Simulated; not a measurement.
A set of 12 reactions (group exchange), with CCSD(T)/CBS values in kJ/mol:

```tsv
reaction	ΔE
`[F][GeH2][SiH2]Cl` + `C[SiH2]F` → `C[SiH](F)[SiH2]Cl` + `[F][GeH3]`	16.5
`N#CC[SeH]` + `CCO` → `CC(O)[SeH]` + `CC#N`	-23.5
`[O]=[W]([F])(=[S])[Cl]` + `CC(F)Cl` → `[CH3][W](=[O])([F])=[S]` + `FC(Cl)Cl`	170.0
`O[AsH][SiH3]` + `FBO[SiH3]` → `FBO[SiH2][SiH3]` + `O[AsH2]`	26.5
`O[SiH]([SiH3])[AlH][Cl]` + `C=CCCl` → `O[SiH]([SiH3])CCl` + `C=[CH][AlH][Cl]`	-37.5
`C[O][AlH][SeH]` + `CC=C=N` → `CC([SeH])=C=N` + `C[O][AlH2]`	166.2
`B[SiH2]C#N` + `B[SiH2]C` → `B[SiH2]B[SiH2]C` + `C#N`	39.1
`[SiH3][O][GeH2][O][SiH3]` + `CO[SiH3]` → `CO[SiH2][SiH3]` + `[OH][GeH2][O][SiH3]`	104.3
`CC(=S)C(C)F` + `F[SiH2]Cl` → `CC(=S)[SiH](F)Cl` + `CCF`	-16.8
`NB(F)[SeH]` + `O[SiH]1CN1` → `O[Si]1([SeH])CN1` + `NBF`	-13.0
`P[Se][SiH2][SeH]` + CH₃NH₂ → `C[Se]P` + `N[SiH2][SeH]`	-27.2
`[O]=[Mo]([F])([F])([Cl])[Cl]` + `CCC(C)O` → `[O]=[Mo]([OH])([F])([F])[Cl]` + `CCC(C)Cl`	-19.0
```

Calculated with an electronic-structure code (gas phase, PBE0-D4/def2-TZVP geometries, no zero-point term in ΔE). CCSD(T)/CBS adds triple-zeta CCSD(T) − MP2 to the extrapolated MP2 energy (def2 sets, frozen cores). This one scheme is used for every species. Functionals use def2-TZVPP. B3LYP here is the variant with VWN-RPA as its local correlation; programs differ in this. def2 core potentials past Kr. For As, Ge, Mo, Se, W outer-core shells are correlated without core-valence functions, which leaves a few kJ/mol of doubt a bond. Scalar relativity is left out up to krypton. Each species was taken in one conformer, which may not be the lowest.

(1) Give the mean, mean absolute and largest difference (level minus CCSD(T)/CBS, kJ/mol) for: PBE-D4, PBE0-D4, B3LYP-D4, ωB97M-V, r2SCAN, MP2/def2-TZVPP, SCS-MP2/def2-TZVPP, CCSD/def2-TZVPP, CCSD(T)/def2-TZVPP, HF/def2-QZVPP, MP2/def2-QZVPP, HF/CBS(def2), MP2/CBS(def2), CCSD/CBS(def2). (An estimate is asked.)

The largest T1 diagnostic in the set is 0.024, for `[O]=[Mo]([OH])([F])([F])[Cl]` (customary mark 0.02).

CCSD(T)/CBS is a level of theory with its own doubt, and the functionals carry their triple-zeta basis error, so these figures describe this set and don't rank the functionals.

Answers

(1) The program gave:
```
             level  mean  mean absolute  largest
            PBE-D4  -4.0            8.7    -28.0
           PBE0-D4  -1.6            5.6    -18.6
          B3LYP-D4  -0.8            2.2     -7.0
           ωB97M-V  -0.9            2.2     -6.2
            r2SCAN  -0.5            3.0     -9.5
    MP2/def2-TZVPP   2.1            5.3     14.7
SCS-MP2/def2-TZVPP   2.6            6.0     13.6
   CCSD/def2-TZVPP   0.3            2.4      5.1
CCSD(T)/def2-TZVPP  -0.4            1.5     -6.0
     HF/def2-QZVPP   7.3            9.0     32.1
    MP2/def2-QZVPP   2.4            5.2     14.9
      HF/CBS(def2)   7.3            9.1     32.2
     MP2/CBS(def2)   2.5            4.9     14.8
    CCSD/CBS(def2)   0.7            1.6      4.4
```

Wall-clock times of runs on species here (3 to 15 atoms): PBE-D4/def2-TZVPP single point (48 runs), 0.35 to 16 s each on 2 to 8 threads, plus one NVIDIA H100 GPU for one of the runs; B3LYP-D4/def2-TZVPP single point (48 runs), 0.35 to 24 s each on 2 to 8 threads, plus one NVIDIA H100 GPU for one of the runs; wB97M-V/def2-TZVPP single point (48 runs), 0.95 to 41 s each on 2 to 8 threads, plus one NVIDIA H100 GPU for one of the runs; MP2/def2-QZVPP single point (44 runs), 3.6 to 83 s each on 2 to 8 threads, plus one NVIDIA H100 GPU for 2 of the runs; CCSD(T)/def2-QZVPP single point (4 runs), 3.6 s to 2.8 min each on 2 to 4 threads, plus one NVIDIA H100 GPU for one of the runs; PBE0-D4/def2-TZVP vibrational analysis (38 runs), 3.6 s to 8 min each on 2 to 8 threads. They ran on various AMD EPYC, Arm Neoverse and Intel Xeon processors (where recorded). Some hosts and some GPUs were shared with other jobs. The program was a development build.
